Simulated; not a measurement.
## Ligand exchange: Cd(CH3)F + CuNH2 → Cd(CH3)(NH2) + CuF

Species: Cd(CH3)F, singlet; CuNH2 `[NH2][Cu]`, singlet; Cd(CH3)(NH2), singlet; CuF (fluorocopper), singlet. The partners trade F for NH2: Cd–F and Cu–NH2 bonds give way to Cd–NH2 and Cu–F.

Shapes, held fixed at every level: PBE0-D4/def2-TZVP. Programs: an electronic-structure code. Electronic energies: no zero-point or thermal term.

```
                level                    kind  ΔE (kJ/mol) core time (sum over the molecules)
          HF/def2-SVP            Hartree–Fock        -11.9                                  –
        HF/def2-TZVPP            Hartree–Fock        -15.3                                  –
     SPW92/def2-TZVPP                     LDA        +37.6                              7.7 s
 r2SCAN-D4/def2-TZVPP                meta-GGA        +33.2                               23 s
  BHLYP-D4/def2-TZVPP           global hybrid         +8.3                               14 s
   PBE0-D4/def2-TZVPP           global hybrid        +21.3                               13 s
r2SCAN0-D4/def2-TZVPP           global hybrid        +19.2                               22 s
   wB97M-V/def2-TZVPP  range-separated hybrid        +14.1                               56 s
```

wB97M-V/def2-TZVPP gives ΔE = +14.1 kJ/mol; the levels span -15.3 to +37.6. They disagree on the sign: 6 of 8 are positive. The median of the levels is +16.7. No measured value is set beside it here. For atoms past krypton def2 sets carry core potentials with scalar relativity. Core time is wall time times threads, on shared x86 and Arm servers, and rough.

Run times: 35 timed runs behind this (inputs of 2 to 8 atoms) took 0.4 to 86 s of wall time each (median 2 s), on 2 to 4 threads of AMD EPYC 7R43 (where recorded). Among them: PBE0-D4/def2-TZVPP single point (4 runs, 2 to 8 atoms), 0.45 to 2 s each; PBE0-D4/def2-TZVP vibrational analysis (3 runs, 2 to 6 atoms), 5.5 to 57 s each. Each time covers all that its run computed. Some hosts were shared, and the program was a development build.
